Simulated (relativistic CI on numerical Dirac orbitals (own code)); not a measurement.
## Electric-dipole lines of Lv5+

Method of calculation: Dirac-Coulomb-Breit CI, separate exchange-only KLI orbitals for each configuration, model QED (radiative potential, 1s self-energy scaled to tabulated hydrogen-like ionisation energies up to Z = 110 and extrapolated), valence Slater integrals scaled by 0.85, P86 correlation energy added to each configuration (own radial code, finite nucleus).

Configuration list (outside the closed core [Rn] 5f14): 6d¹⁰7s, 6d⁹7s², 6d¹⁰7p, 6d¹⁰7d, 6d⁹7s6f, 6d⁹7s7p, 6d¹⁰7f, 6d¹⁰8s, 6d¹⁰6f, 6d¹⁰8p. Double excitations out of closed p, d and f shells are left out; levels of such configurations are missing from the list, as are those of other unlisted configurations, and high levels can miss mixing partners.

```csv
λ vac (Å),Lower,Upper,A (s⁻¹),E lower (cm⁻¹),E upper (cm⁻¹)
218.15,6d¹⁰7s ²S1/2 [1],6d⁹7s6f ²P°1/2 [76],6.92e+11,0,458403
218.22,6d¹⁰7s ²S1/2 [1],6d⁹7s6f ²P°3/2 [75],6.94e+11,0,458262
258.69,6d¹⁰7s ²S1/2 [1],6d⁹7s6f ²D°3/2 [58],3.77e+10,0,386559
261.55,6d¹⁰7s ²S1/2 [1],6d⁹7s6f ⁴D°1/2 [57],4.70e+10,0,382339
380.88,6d¹⁰7s ²S1/2 [1],6d⁹7s7p ²P°3/2 [20],1.14e+10,0,262549
395.96,6d¹⁰7s ²S1/2 [1],6d⁹7s7p ²P°1/2 [18],1.57e+10,0,252552
401.03,6d¹⁰7s ²S1/2 [1],6d⁹7s7p ⁴P°3/2 [17],7.91e+09,0,249360
469.68,6d⁹7s² ²D3/2 [3],6d¹⁰6f ²F°5/2 [32],1.06e+10,100614,313526
474.38,6d⁹7s² ²D3/2 [3],6d⁹7s7p ²D°3/2 [30],2.99e+10,100614,311415
477.12,6d⁹7s² ²D5/2 [2],6d⁹7s7p ²D°5/2 [21],2.73e+10,57566,267155
479.56,6d¹⁰7s ²S1/2 [1],6d⁹7s7p ²P°3/2 [13],7.48e+09,0,208524
483.36,6d¹⁰7p ²P°1/2 [4],6d¹⁰7d ²D3/2 [29],1.68e+10,104310,311194
487.62,6d⁹7s² ²D3/2 [3],6d⁹7s7p ²P°1/2 [27],2.64e+10,100614,305692
487.84,6d⁹7s² ²D5/2 [2],6d⁹7s7p ²P°3/2 [20],2.53e+10,57566,262549
490.18,6d⁹7s² ²D5/2 [2],6d⁹7s7p ²F°7/2 [19],2.54e+10,57566,261572
491.03,6d⁹7s² ²D3/2 [3],6d⁹7s7p ²F°5/2 [26],1.48e+10,100614,304265
506.35,6d¹⁰7s ²S1/2 [1],6d¹⁰7p ²P°3/2 [10],5.66e+09,0,197491
821.22,6d¹⁰7p ²P°3/2 [10],6d¹⁰7d ²D5/2 [33],7.52e+09,197491,319261
975.11,6d⁹7s² ²D3/2 [3],6d⁹7s7p ²F°5/2 [11],1.11e+09,100614,203166
1013.3,6d⁹7s² ²D5/2 [2],6d⁹7s7p ⁴F°7/2 [6],1.02e+09,57566,156252
```

Terms are leading LS components. Brackets give the number of a level in order of energy, since labels repeat. The list gives strong lines, with weight on those to low levels, without lines whose two gauges differ by over a factor of 2.5. Levels whose partners in the same complex of configurations lie outside the list can be far off, and so can their lines. Rates are taken at the computed energies, electric ones in the length gauge.

At this charge configurations can still be misplaced by up to about 7 % of their energy. Levels and lines within the n = 5 or 6 shells can be off by up to 10 % or somewhat more, and those that change n by about 2 %, since core polarisation is missing.

LS names give the leading component of a level, which can be under half, so a name can repeat, a term be missing and a line seem to break the LS rules.

The calculation behind this took 2.2 s of wall time on one thread of Arm Neoverse N1. The host was shared with other jobs, which can slow a run.
